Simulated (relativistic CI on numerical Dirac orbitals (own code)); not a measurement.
**Bk²⁸⁺: sensitivity of the levels to the model**

Base calculation: Dirac-Coulomb-Breit CI, separate exchange-only KLI orbitals for each configuration, model QED (radiative potential, 1s self-energy scaled to tabulated hydrogen-like ionisation energies), unscaled Slater integrals.

Configuration list (outside the closed core [Kr] 4d10): 4f14 5s2 5p6 5d, 4f14 5s2 5p6 5f, 4f14 5s2 5p5 5d2, 4f14 5s2 5p6 6s, 4f14 5s2 5p6 5g, 4f14 5s 5p6 5d2, 4f14 5s2 5p5 5d 5f, 4f14 5s2 5p6 6p, 4f14 5s2 5p5 5d 5g, 4f14 5s 5p6 5d 5f, 4f14 5s2 5p6 6d, 4f14 5s2 5p5 5d 6s, 4f14 5s 5p6 5d 5g, 4f14 5s2 5p6 6f, 4f14 5s2 5p6 7s, 4f14 5s2 5p5 5d 6p, 4f14 5s2 5p6 7p, 4f14 5s2 5p6 6g, 4f13 5s2 5p6 5d2, 4f14 5p6 5d3, 4f14 5p5 5d4, 4f14 5p5 5d3 5f, 4f14 5p6 5d 5f2, 4f14 5p6 5f3, 4f14 5p5 5d2 5f2, 4f14 5p6 5f2 6s, 4f14 5p6 5f2 5g, 4f14 5p5 5d 5f3, 4f14 5s 5p6 5f2, 4f14 5s 5p5 5f3. Double excitations out of closed p, d and f shells are left out; levels of such configurations are missing from the list, as are those of other unlisted configurations, and high levels can miss mixing partners. These lack a partner that the ground configuration has and come out too high: 4f14 5s2 5p5 5d 5g, 4f14 5s2 5p5 5d 6s, 4f14 5s2 5p5 5d 6p, 4f13 5s2 5p6 5d2, 4f14 5s2 5p6 6p.

Variants: (1) configuration mixing switched off. Shifts of the energy above 4f14 5s2 5p6 5d 2D_3/2, in cm⁻¹, for the lowest level and the first level of each name with at least 55 % of one term (blank where a level changes its place among those of its configuration and J or its character, or is not in the variant):

```
                    Level     Base    Δ(1)
   4f14 5s2 5p6 5d 2D_3/2        0       0
   4f14 5s2 5p6 5d 2D_5/2   130870     +43
 4f14 5s2 5p5 5d2 4D°_1/2   921512  -10850
 4f14 5s2 5p5 5d2 4G°_9/2  1051029   -7639
4f14 5s2 5p5 5d2 2H°_11/2  1073588   -6804
 4f14 5s2 5p5 5d2 2G°_9/2  1118142   -9281
 4f14 5s2 5p5 5d2 2F°_5/2  1157898        
4f14 5s2 5p5 5d2 4G°_11/2  1182590   -6896
 4f14 5s2 5p5 5d2 2P°_1/2  1218294   -9733
  4f14 5s2 5p6 5f 2F°_5/2  1388786  -50377
  4f14 5s2 5p6 5f 2F°_7/2  1398957  -30706
   4f14 5s2 5p6 6s 2S_1/2  1482723   -1212
  4f14 5s2 5p6 6p 2P°_1/2  1775280    -470
  4f14 5s2 5p6 6p 2P°_3/2  2093220   -5090
4f14 5s2 5p5 5d 5f 4G_5/2  2185398  -10229
4f14 5s2 5p5 5d 5f 4G_7/2  2218982   -8871
```

At this charge energies of transitions that change n are usually good to better than 1 %, and those within a shell (Δn = 0) to a few per cent.

Ionisation energy from the two ground configurations alone: base 800.453 eV. The NIST ASD value (theoretical) is 800 eV.

LS names give the leading component of a level, which can be under half, so a name can repeat, a term be missing and a line seem to break the LS rules.

Timing: two timed runs behind this took 11 s of wall time each, on one thread of AMD EPYC 9R45 (Zen 5). The hosts were shared, so the times are rough.
